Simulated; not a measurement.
Species: the neptunium ion Np32+. Configuration: [Kr] 4d10 4f14 5s1 (the NIST ground configuration). Method: scalar-relativistic Kohn-Sham, PBEsol, spin-polarised, spherical densities, point nucleus; open shells are filled with parallel spins first (spin-orbit coupling, left out, can overturn this in heavy ions); computed with a radial shooting solver on a logarithmic mesh with Libxc functionals.

Normalised radial functions P(r) = r R(r), r in bohr:

```
   r/bohr * 4p up, o 4p down, + 4d down (the largest magnitude, 2.04, reaches the edge; | marks zero, & curves that meet)
  0.00134                             &
 0.001745                             &
 0.002254                             +&
 0.002935                             +&
 0.003821                             +&
 0.004936                             + &
 0.006428                             +  &
 0.008303                             +   &
  0.01081                             +    &
  0.01408                             |+     &
  0.01819                             |+       &
  0.02368                             |  +       &
  0.03059                             |   +      &
  0.03983                             |      + &
  0.05186                             |   &      +
    0.067                         &   |             +
  0.08724                &            |               +
   0.1127             &               |            +
   0.1467                   &         |   +
   0.1911                    +        |    &
   0.2468        +                    |                    &
   0.3214   +                         |                          &
   0.4151        +                    |                    &
   0.5406                 +           |          &
   0.7039                         +   |  &
   0.9093                            +|&
    1.184                             &
    1.529                             &
    1.991                             &
```

4p up: eigenvalue -2002.2 eV, 2 radial nodes at r = 0.0596, 0.177 bohr, <r> = 0.335 bohr, 90 % of the charge inside 0.482 bohr. 4p down: eigenvalue -2001.6 eV, 2 radial nodes at r = 0.0596, 0.177 bohr, <r> = 0.335 bohr, 90 % of the charge inside 0.482 bohr. 4d down: eigenvalue -1653.7 eV, 1 radial node at r = 0.161 bohr, <r> = 0.344 bohr, 90 % of the charge inside 0.506 bohr.

Cost: the run behind this needed 0.29 s (wall time) on one thread (processor not recorded).
